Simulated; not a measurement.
Fr2+, 85 electrons, occupied as [Hg] 6p5.

All-electron calculation, scalar-relativistic Kohn-Sham, PBE, spin-polarised, spherical densities, finite nucleus; open shells are filled with parallel spins first (spin-orbit coupling, left out, can overturn this in heavy ions); Fermi nuclear charge, rms radius 5.6951 fm. Program: a radial shooting solver on a logarithmic mesh with Libxc functionals.

Energy parts (eV):
part                       energy
total                  -659806.70
kinetic                 758962.85
electron-nucleus      -1655411.94
Hartree                 248269.01
exchange-correlation    -11626.62

Orbitals (lengths in bohr, moments of r in powers of bohr; r(max) is where P^2 peaks):
orbital  occ.  eigenvalue (eV)    r(max)
1s up       1        -101325.2  0.008955
1s down     1        -101325.1  0.008955
2s up       1        -18551.74   0.05254
2s down     1        -18551.73   0.05254
2p up       3        -15692.37   0.04426
2p down     3        -15692.35   0.04426
3s up       1        -4588.684    0.1483
3s down     1        -4588.667    0.1483
3p up       3        -3782.345    0.1497
3p down     3        -3782.326    0.1497
3d up       5        -3020.203    0.1221
3d down     5        -3020.185    0.1221
4s up       1        -1122.459    0.3317
4s down     1        -1122.431    0.3317
4p up       3        -858.3967    0.3519
4p down     3        -858.3670    0.3519
4d up       5        -571.6920    0.3561
4d down     5        -571.6588    0.3561
4f up       7        -260.4818    0.3142
4f down     7        -260.4454    0.3142
5s up       1        -237.7562    0.7040
5s down     1        -237.6783    0.7041
5p up       3        -159.7593    0.7825
5p down     3        -159.6848    0.7826
5d up       5         -73.7858    0.9067
5d down     5         -73.6471    0.9066
6s up       1         -44.1264     1.574
6s down     1         -43.4803     1.568
6p up       3         -27.1596     1.902
6p down     2         -26.4318     1.899

The highest occupied level is 6p down at -26.432 eV. Summed over all electrons, <r^2> = 57.02 bohr^2, which gives a Langevin (diamagnetic) susceptibility term of -45.2 x 10^-6 cm^3/mol. Spin moment in Bohr magnetons: 1.

The run behind this needed 0.23 s on one thread (processor not recorded).
